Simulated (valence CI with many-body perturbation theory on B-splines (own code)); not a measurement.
## E1 transitions of Og XXXVI

Level of theory: relativistic CI+MBPT: five valence electrons over a frozen Dirac-Fock core [Xe] 4f14 5d10, radial functions for each j: 7 s, 7 p, 7 d, 7 f, 4 g, 2 h, with the one-electron correlation potential Σ1 (screened to all orders), the two-electron term Σ2, the three-electron term Σ3, Breit, model QED; selected single and double excitations, second order for the rest, scaled by the run's own slope (own B-spline code, finite nucleus).

No measured spectrum was set against this ion. As an estimate, large intervals hold to a few tenths of a per cent, small ones and those within an open d or f shell to about a per cent. Among the levels kept, up to 770 cm⁻¹ of a level comes from second order outside the variational space, and about a tenth of that is noise between levels of different J, which matters for small intervals. The start configuration was taken from a lighter ion of the sequence.

Lines 1 to 50 of 504 in falling wavelength, among levels below 372330 cm⁻¹, chosen from the strongest by gf and those to the six lowest levels. Wavelengths and rates use the calculated energies. Electric multipoles are in the length gauge, E1 and E2 with the static RPA response of the core. Weak lines are less certain than strong ones. Lines between different terms over intervals too small for the method are left out, as are lines whose strength nearly cancels. Where a level lies close to another of its J and parity, the split of strength between their lines is uncertain. The highest levels of a list are the least certain.

Levels are named by their leading jj configuration (3d3/2^4 stands for four electrons in 3d with j = 3/2), which in mixed levels can hold well under half, so a name can repeat and another be missing. Letters in brackets count levels of one name in rising energy.

| λ vac (Å) | Upper | Lower | A (s⁻¹) | S (a.u.) with core polarisation | S without |
| --- | --- | --- | --- | --- | --- |
| 3327 | (5f5/2^3 5f7/2 6s) J=9/2 [f] | (5f5/2^3 5f7/2^2) J=11/2 [g] | 1.42e+03 | 2.58e-04 | 3.81e-04 |
| 2973 | (5f5/2^3 5f7/2 6s) J=5/2 [f] | (5f5/2^3 5f7/2^2) J=7/2 [g] | 1.50e+03 | 1.17e-04 | 1.74e-04 |
| 2759 | (5f5/2^3 5f7/2 6s) J=15/2 [b] | (5f5/2^3 5f7/2^2) J=17/2 [b] | 8.79e+02 | 1.46e-04 | 2.15e-04 |
| 2427 | (5f5/2^4 6s) J=7/2 | (5f5/2^4 5f7/2) J=7/2 [a] | 8.74e+01 | 4.93e-06 | 7.37e-06 |
| 2308 | (5f5/2^2 5f7/2^2 6s) J=3/2 [a] | (5f5/2^3 5f7/2^2) J=5/2 [g] | 4.52e+03 | 1.10e-04 | 1.63e-04 |
| 2148 | (5f5/2^3 5f7/2 6s) J=9/2 [c] | (5f5/2^3 5f7/2^2) J=11/2 [c] | 1.92e+03 | 9.37e-05 | 1.38e-04 |
| 1998 | (5f5/2^2 5f7/2^2 6s) J=13/2 [b] | (5f5/2^2 5f7/2^3) J=15/2 [a] | 3.88e+03 | 2.14e-04 | 3.16e-04 |
| 1966 | (5f5/2^4 6s) J=3/2 | (5f5/2^4 5f7/2) J=1/2 | 3.15e+02 | 4.72e-06 | 7.22e-06 |
| 1957 | (5f5/2^2 5f7/2^2 6s) J=11/2 [b] | (5f5/2^2 5f7/2^3) J=11/2 [a] | 2.02e+03 | 8.95e-05 | 1.35e-04 |
| 1941 | (5f5/2^2 5f7/2^3) J=9/2 [h] | (5f5/2^3 5f7/2 6s) J=9/2 [f] | 2.76e+03 | 9.96e-05 | 1.50e-04 |
| 1828 | (5f5/2^2 5f7/2^2 6s) J=7/2 [b] | (5f5/2^2 5f7/2^3) J=7/2 [a] | 4.31e+03 | 1.04e-04 | 1.55e-04 |
| 1791 | (5f5/2^2 5f7/2^2 6s) J=7/2 [f] | (5f5/2^3 5f7/2^2) J=9/2 [i] | 3.08e+03 | 6.99e-05 | 1.04e-04 |
| 1780 | (5f5/2^2 5f7/2^2 6s) J=11/2 [a] | (5f5/2^3 5f7/2^2) J=13/2 [e] | 2.15e+03 | 7.19e-05 | 1.06e-04 |
| 1775 | (5f5/2^4 6s) J=9/2 | (5f5/2^4 5f7/2) J=7/2 [a] | 1.37e+02 | 3.77e-06 | 5.49e-06 |
| 1749 | (5f5/2^2 5f7/2^2 6s) J=17/2 [a] | (5f5/2^3 5f7/2^2) J=17/2 [c] | 4.11e+03 | 1.95e-04 | 2.91e-04 |
| 1733 | (5f5/2^2 5f7/2^2 6s) J=5/2 [c] | (5f5/2^3 5f7/2^2) J=5/2 [g] | 5.64e+03 | 8.70e-05 | 1.30e-04 |
| 1730 | (5f5/2^2 5f7/2^2 6s) J=15/2 [d] | (5f5/2^2 5f7/2^3) J=15/2 [b] | 2.76e+03 | 1.13e-04 | 1.70e-04 |
| 1710 | (5f5/2^2 5f7/2^2 6s) J=9/2 [e] | (5f5/2^2 5f7/2^3) J=9/2 [b] | 2.91e+03 | 7.18e-05 | 1.07e-04 |
| 1689 | (5f5/2^4 6s) J=3/2 | (5f5/2^4 5f7/2) J=3/2 [a] | 3.30e+03 | 3.13e-05 | 4.56e-05 |
| 1669 | (5f5/2^2 5f7/2^3) J=9/2 [h] | (5f5/2^3 5f7/2 6s) J=11/2 [e] | 4.76e+03 | 1.09e-04 | 1.63e-04 |
| 1660 | (5f5/2^2 5f7/2^2 6s) J=9/2 [f] | (5f5/2^3 5f7/2^2) J=7/2 [h] | 6.79e+03 | 1.53e-04 | 2.27e-04 |
| 1639 | (5f5/2^2 5f7/2^2 6s) J=9/2 [c] | (5f5/2^3 5f7/2^2) J=9/2 [h] | 5.56e+03 | 1.21e-04 | 1.80e-04 |
| 1636 | (5f5/2^3 5f7/2 6s) J=13/2 [b] | (5f5/2^3 5f7/2^2) J=15/2 [a] | 2.69e+03 | 8.12e-05 | 1.20e-04 |
| 1630 | (5f5/2^3 5f7/2 6s) J=9/2 [f] | (5f5/2^3 5f7/2^2) J=9/2 [f] | 3.56e+03 | 7.62e-05 | 1.13e-04 |
| 1591 | (5f5/2^2 5f7/2^2 6s) J=13/2 [e] | (5f5/2^2 5f7/2^3) J=15/2 [b] | 4.54e+03 | 1.26e-04 | 1.87e-04 |
| 1590 | (5f5/2^4 6s) J=3/2 | (5f5/2^4 5f7/2) J=5/2 [a] | 5.50e+02 | 4.36e-06 | 6.22e-06 |
| 1538 | (5f5/2^4 6s) J=5/2 | (5f5/2^4 5f7/2) J=3/2 [a] | 4.60e+02 | 4.95e-06 | 7.11e-06 |
| 1534 | (5f5/2^2 5f7/2^2 6s) J=13/2 [c] | (5f5/2^3 5f7/2^2) J=11/2 [g] | 5.47e+03 | 1.37e-04 | 1.98e-04 |
| 1523 | (5f5/2^2 5f7/2^2 6s) J=9/2 [b] | (5f5/2^3 5f7/2^2) J=9/2 [g] | 3.38e+03 | 5.88e-05 | 8.67e-05 |
| 1521 | (5f5/2^2 5f7/2^3) J=15/2 [b] | (5f5/2^3 5f7/2 6s) J=15/2 [a] | 2.30e+03 | 6.40e-05 | 9.67e-05 |
| 1501 | (5f5/2^2 5f7/2^3) J=11/2 [h] | (5f5/2^3 5f7/2 6s) J=11/2 [d] | 3.11e+03 | 6.24e-05 | 9.28e-05 |
| 1477 | (5f5/2^2 5f7/2^3) J=11/2 [h] | (5f5/2^3 5f7/2 6s) J=13/2 [c] | 1.55e+04 | 2.96e-04 | 4.43e-04 |
| 1452 | (5f5/2^2 5f7/2^2 6s) J=5/2 [d] | (5f5/2^2 5f7/2^3) J=5/2 [a] | 6.86e+03 | 6.22e-05 | 9.17e-05 |
| 1418 | (5f5/2^2 5f7/2^3) J=15/2 [c] | (5f5/2^3 5f7/2 6s) J=15/2 [b] | 4.35e+03 | 9.79e-05 | 1.48e-04 |
| 1414 | (5f5/2^3 5f7/2^2) J=5/2 [c] | (5f5/2^4 6s) J=3/2 | 8.10e+03 | 6.77e-05 | 1.01e-04 |
| 1408 | (5f5/2^2 5f7/2^2 6s) J=15/2 [b] | (5f5/2^3 5f7/2^2) J=17/2 [c] | 3.32e+04 | 7.31e-04 | 1.07e-03 |
| 1408 | (5f5/2^2 5f7/2^3) J=9/2 [h] | (5f5/2^3 5f7/2 6s) J=11/2 [d] | 8.05e+03 | 1.11e-04 | 1.65e-04 |
| 1404 | (5f5/2^3 5f7/2 6s) J=11/2 [c] | (5f5/2^3 5f7/2^2) J=11/2 [a] | 3.54e+03 | 5.80e-05 | 8.68e-05 |
| 1397 | (5f5/2^2 5f7/2^2 6s) J=11/2 [d] | (5f5/2^3 5f7/2^2) J=13/2 [f] | 4.70e+03 | 7.60e-05 | 1.12e-04 |
| 1396 | (5f5/2^3 5f7/2^2) J=5/2 [d] | (5f5/2^4 6s) J=5/2 | 1.09e+04 | 8.76e-05 | 1.31e-04 |
| 1378 | (5f5/2^2 5f7/2^3) J=11/2 [e] | (5f5/2^3 5f7/2 6s) J=11/2 [c] | 5.63e+03 | 8.73e-05 | 1.30e-04 |
| 1373 | (5f5/2^2 5f7/2^3) J=9/2 [g] | (5f5/2^3 5f7/2 6s) J=9/2 [e] | 4.51e+03 | 5.76e-05 | 8.64e-05 |
| 1372 | (5f5/2^2 5f7/2^3) J=7/2 [f] | (5f5/2^3 5f7/2 6s) J=9/2 [d] | 5.90e+03 | 6.01e-05 | 8.96e-05 |
| 1358 | (5f5/2^3 5f7/2 6s) J=5/2 [c] | (5f5/2^3 5f7/2^2) J=5/2 [a] | 1.16e+04 | 8.60e-05 | 1.27e-04 |
| 1347 | (5f5/2^4 6s) J=5/2 | (5f5/2^4 5f7/2) J=7/2 [a] | 9.72e+02 | 7.03e-06 | 1.04e-05 |
| 1338 | (5f5/2^2 5f7/2^2 6s) J=11/2 [d] | (5f5/2^3 5f7/2^2) J=11/2 [g] | 5.96e+03 | 8.45e-05 | 1.25e-04 |
| 1336 | (5f5/2^2 5f7/2^2 6s) J=19/2 | (5f5/2^3 5f7/2^2) J=17/2 [c] | 4.08e+03 | 9.62e-05 | 1.41e-04 |
| 1316 | (5f5/2^2 5f7/2^3) J=15/2 [c] | (5f5/2^3 5f7/2 6s) J=17/2 | 9.84e+03 | 1.77e-04 | 2.65e-04 |
| 1313 | (5f5/2^2 5f7/2^2 6s) J=7/2 [d] | (5f5/2^3 5f7/2^2) J=9/2 [h] | 3.21e+04 | 2.87e-04 | 4.20e-04 |
| 1307 | (5f5/2^2 5f7/2^3) J=13/2 [c] | (5f5/2^3 5f7/2 6s) J=13/2 [b] | 4.29e+03 | 6.62e-05 | 9.98e-05 |

Timing: the calculation behind this took 21 min of wall time on one thread of Intel Xeon at 2.3 GHz. The host was shared with other jobs.
